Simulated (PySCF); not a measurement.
A species of formula C5H16N2Si2 has this rotational fingerprint, computed with PBE0/pcSseg-1 in PySCF (dipole) on a GFN2-xTB geometry, gas phase:

```
Rotational constants : A = 4264, B = 438.2, C = 427.4 MHz
Dipole components    : |μa| = 0.03 D, |μb| = 0.03 D, |μc| = 0.01 D
Inertial defect      : -89.40 u·Å²
κ                    : -0.99
```

Problem. Which structure is it? (One computed conformer of each.)
A. `[CH3:1][CH2:2][C:3]([CH3:4])([CH3:5])[N:6]1[SiH2:7][NH:8][SiH2:9]1` with C1–C2–C3–C4 -178°, C2–C3–N6–Si7 49°
B. `[CH3:1][CH2:2][CH2:3][Si@H:4]1[NH:5][Si@H:6]([CH2:7][CH3:8])[NH:9]1` with C1–C2–C3–Si4 180°, C2–C3–Si4–N5 67°, N5–Si6–C7–C8 -179°
C. `[NH2:1][Si@@H:2]([CH2:3][SiH3:4])[N:5]1[CH2:6][CH2:7][CH2:8][CH2:9]1` with H–N1–Si2–C3 -75° and 58°, N1–Si2–C3–Si4 -50°, N1–Si2–N5–C6 51°, Si2–N5–C6–C7 99°, N5–C6–C7–C8 26°, C6–C7–C8–C9 -2°, C7–C8–C9–N5 -23°
D. `[CH3:1][CH2:2][C:3]([CH3:4])([CH3:5])[SiH:6]1[NH:7][SiH2:8][NH:9]1` with C1–C2–C3–C4 67°, C2–C3–Si6–N7 86°
E. `[CH3:1][CH2:2][CH2:3][N:4]1[SiH2:5][CH2:6][NH:7][Si@H:8]1[CH3:9]` with C1–C2–C3–N4 -179°, C2–C3–N4–Si5 88°, C3–N4–Si5–C6 180°, N4–Si5–C6–N7 -8°, Si5–C6–N7–Si8 23°, C6–N7–Si8–C9 -145°

Solution. B. It is CCC[Si@H]1N[Si@H](CC)N1, a near-prolate asymmetric top, point group C1. The candidates at the same level (rigid rotor, commonest isotopes):

```tsv
SMILES	A (MHz)	B (MHz)	C (MHz)	μa (D)	μb (D)	μc (D)	Δ (u·Å²)	point group	rotor
CCCN1[SiH2]CN[Si@H]1C	1599	828.0	600.6	0.36	0.27	0.25	-84.91	C1	asymmetric top
CCC(C)(C)[SiH]1N[SiH2]N1	1972	804.8	697.1	0.27	0.03	0.15	-159.37	C1	asymmetric top
CCC(C)(C)N1[SiH2]N[SiH2]1	1640	930.5	830.8	0.01	0.12	0.08	-242.96	C1	asymmetric top
CCC[Si@H]1N[Si@H](CC)N1	4264	438.2	427.4	0.03	0.03	0.01	-89.40	C1	near-prolate asymmetric top
N[Si@@H](C[SiH3])N1CCCC1	2485	594.0	519.3	0.46	0.31	0.71	-81.01	C1	near-prolate asymmetric top
```

`CCC(C)(C)[SiH]1N[SiH2]N1` has B 84 % too high; `N[Si@@H](C[SiH3])N1CCCC1` has A 42 % too low; `CCCN1[SiH2]CN[Si@H]1C` has B 89 % too high; `CCC(C)(C)N1[SiH2]N[SiH2]1` has B 112 % too high. No structure here is proved a minimum.

Run times: 5 timed runs behind this (PBE0/pcSseg-1 NMR shielding; inputs of 25 atoms) took 50 to 88 s of wall time each (median 61 s), on one thread of various Arm Neoverse processors (where recorded). Some hosts were shared, so the times are rough.
